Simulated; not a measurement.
Computed with an electronic-structure code on PBE0-D4/def2-TZVP structures; ΔE is electronic, products minus reactants. CCSD(T)/CBS adds triple-zeta CCSD(T) − MP2 to the extrapolated MP2 energy (def2 sets, frozen cores). DFT in def2-TZVPP. B3LYP here is the variant with VWN-RPA as its local correlation; programs differ in this. For Se outer-core shells are correlated without core-valence functions, which leaves a few kJ/mol of doubt a bond. Scalar relativity is left out up to krypton. Each species was taken in one conformer, which may not be the lowest.

Reaction (formal exchange of groups at the Se–C bond): `NC([SiH3])[SeH]` + `[BH2][AlH][OH]` → `[OH][AlH][BH][SeH]` + `NC[SiH3]`

CCSD(T)/CBS gives -157.1 kJ/mol.

Problem. Another level gave -157.4 kJ/mol. Which?
A. HF/def2-TZVPP
B. SCS-MP2/def2-TZVPP
C. B3LYP/def2-TZVPP
D. PBE0/def2-TZVPP

Solution. C. B3LYP -157.4, PBE0 -163.6, HF/def2-TZVPP -145.4, SCS-MP2/def2-TZVPP -151.4 kJ/mol.

Largest T1 diagnostic among the species: 0.014.

The D4 term adds +4.1 kJ/mol with B3LYP and +2.1 kJ/mol with PBE0; it sums over pairs of atoms, weighted by their polarisabilities, and B3LYP, whose exchange is more repulsive, gets the larger term. In def2-TZVPP, CCSD(T) changes the Hartree–Fock value by −11.3 kJ/mol (the triples alone add −2.4 kJ/mol) and MP2 changes it by −11.7 kJ/mol.

CCSD(T)/CBS has its own doubt, a few kJ/mol and more with outer-core shells, so smaller differences from it don't rank the levels.

Wall-clock times of runs on species here (7 to 11 atoms): PBE0-D4/def2-TZVPP single point (4 runs), 1.8 to 3.6 s each on 2 to 4 threads; PBE0-D4/def2-TZVP vibrational analysis (3 runs), 46 s to 1.9 min each on 2 threads. They ran on various AMD EPYC and Arm Neoverse processors. The hosts were shared with other jobs. The program was a development build.
